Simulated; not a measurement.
Mc I, configuration [Rn] 5f14 6d10 7s2 7p3 (a chosen configuration; the ground configuration is not known). All-electron calculation, scalar-relativistic Kohn-Sham, B86b exchange with PBE correlation, spin-polarised, spherical densities, finite nucleus; open shells are filled with parallel spins first (spin-orbit coupling, left out, can overturn this in heavy ions); Fermi nuclear charge, rms radius 6.1 fm (estimated from 0.836 A^(1/3) + 0.57 fm). Program: a radial shooting solver on a logarithmic mesh with Libxc functionals.

Normalised radial functions P(r) = r R(r), r in bohr:

```
   r/bohr * 6p up, o 6p down, + 7p up (the largest magnitude, 1.09, reaches the edge; | marks zero, & curves that meet)
0.0009719                             &
 0.001349                             &
 0.001858                             &
 0.002559                             +&
 0.003524                             +&
 0.004853                             + &
 0.006683                             |+ &
 0.009277                             |+  &
  0.01278                             |+   &
  0.01759                             | +   &
  0.02423                             | +   &
  0.03337                             |+  &
  0.04595                            &+
  0.06328                      &    + |
  0.08784                     &     + |
    0.121                            &+
   0.1666                             |  +      &
   0.2294                             | +      &
   0.3159                     &     + |
   0.4351             &           +   |
    0.604                             |+ &
   0.8318                             |      +                 &
    1.145                             |  +                       &
    1.577                      +      |             &
    2.172               +             |   &
    2.992              +              |&
    4.153                  +          &
    5.719                        +    &
    7.876                           + &
    10.85                             &
```

6p up: eigenvalue -85.687 eV, 4 radial nodes at r = 0.0436, 0.123, 0.275, 0.585 bohr, <r> = 1.08 bohr, 90 % of the charge inside 1.53 bohr. 6p down: eigenvalue -85.618 eV, 4 radial nodes at r = 0.0436, 0.123, 0.275, 0.585 bohr, <r> = 1.08 bohr, 90 % of the charge inside 1.53 bohr. 7p up: eigenvalue -4.802 eV, 5 radial nodes at r = 0.0436, 0.123, 0.273, 0.569, 1.29 bohr, <r> = 3.24 bohr, 90 % of the charge inside 4.84 bohr.

Timing: the run behind this took 0.4 s of wall time on one thread of Arm Neoverse V2. The host was shared with other jobs, which can slow a run.
